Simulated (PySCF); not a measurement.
C5H13OSi (doublet state).
Numbering: `[CH3:1][CH:2][O:3][SiH2:4][CH2:5][CH2:6][CH3:7]` (hydrogens: H8, H9, H10 on C1; H11 on C2; H12, H13 on Si4; H14, H15 on C5; H16, H17 on C6; H18, H19, H20 on C7)

Geometry (GFN2-xTB, Å), atoms numbered from 1 in this order:
```
atom  x, y, z in Å
C1     3.981    0.669   -0.226
C2     2.980   -0.413   -0.357
O3     1.683   -0.108   -0.198
Si4    0.310   -0.927   -0.503
C5    -1.043    0.242    0.112
C6    -2.432   -0.334   -0.131
C7    -3.533    0.571    0.412
H8     4.246    1.101   -1.200
H9     3.578    1.466    0.394
H10    4.901    0.290    0.220
H11    3.230   -1.364   -0.796
H12    0.198   -1.218   -1.939
H13    0.295   -2.208    0.217
H14   -0.922    0.432    1.180
H15   -0.971    1.213   -0.382
H16   -2.580   -0.481   -1.203
H17   -2.506   -1.316    0.341
H18   -3.485    1.551   -0.058
H19   -3.422    0.702    1.486
H20   -4.514    0.144    0.217
```

The hyperfine couplings belong to this conformer and change with its torsions.

Method: UKS B3LYP, pcH-1 on C H O Si, non-relativistic, mean-field spin-orbit, GIAO (PySCF 2.14.0). One conformer (not necessarily the lowest) at the GFN2-xTB geometry, without solvent, vibrations or thermal averaging. Couplings are sensitive to structure, and on GFN2-xTB geometries they can be far from those on DFT ones. No stability test was run, so a lower SCF solution isn't excluded.

**Question.** Give the principal g shifts and their parts.

**Answer.** 
```json
{"Δg (ppm)": "relativistic mass correction", "1": "-177", "2": "-177", "3": "-177"}
{"Δg (ppm)": "gauge correction", "1": "-9", "2": "42", "3": "31"}
{"Δg (ppm)": "orbital Zeeman/spin–orbit", "1": "-26", "2": "1183", "3": "1681"}
{"Δg (ppm)": "total", "1": "-212", "2": "1048", "3": "1535"}
```

So g = 2.00211, 2.00337, 2.00385 and g_iso = 2.00311; the tensor is rhombic: the two nearest values differ by 28 % of g3 − g1. Axes: g3 points within 12° of the C1–C2 bond.

**Question.** What effective moment and Curie constant follow for a powder?

**Answer.** With the mean of g² = 4.0124 and S(S+1) = 0.75: μ_eff = √(⟨g²⟩S(S+1)) = 1.735 μB and χT = 0.12505·⟨g²⟩·S(S+1) = 0.376 cm³ K/mol (cgs; spin-Hamiltonian part alone).

**Question.** What are the electron Larmor frequencies g μB B/h along the three axes at 350 mT?

**Answer.** 9.8077, 9.8139, 9.8163 GHz for g1, g2 and g3, a range of 8.6 MHz.

**Question.** In a frozen sample, at which fields do the three g values resonate at 9.5, 34, 94 and 263 GHz (hyperfine left aside), and which band first spreads them over more than twice a line width of 1.0 mT?

**Answer.** 
```json
{"band": "X", "GHz": "9.5", "B(g3) mT": "338.72", "B(g2) mT": "338.81", "B(g1) mT": "339.02", "spread mT": "0.30"}
{"band": "Q", "GHz": "34.0", "B(g3) mT": "1212.28", "B(g2) mT": "1212.57", "B(g1) mT": "1213.33", "spread mT": "1.06"}
{"band": "W", "GHz": "94.0", "B(g3) mT": "3351.58", "B(g2) mT": "3352.40", "B(g1) mT": "3354.51", "spread mT": "2.92"}
{"band": "J", "GHz": "263.0", "B(g3) mT": "9377.31", "B(g2) mT": "9379.58", "B(g1) mT": "9385.49", "spread mT": "8.18"}
```

The spread grows in proportion to the frequency. W band is the first where it exceeds 2.0 mT.

The Mulliken spin populations are largest on C2 (+0.94), O3 (+0.08), C1 (-0.08) and H8 (+0.06). No atom but C2 exceeds +0.15. The angles at C2 add up to 358.4°, so it is nearly planar; its axial dipolar tensor and the negative coupling of its proton fit spin in a p orbital normal to that plane.

The HOMO–LUMO gaps are 4.93 eV among the α and 7.47 eV among the β orbitals.

The run took 88 s of wall time (grids of density and orbitals included) on an Arm Neoverse V2 with one thread, on a shared host, and the process peaked at 1.1 GiB of memory.
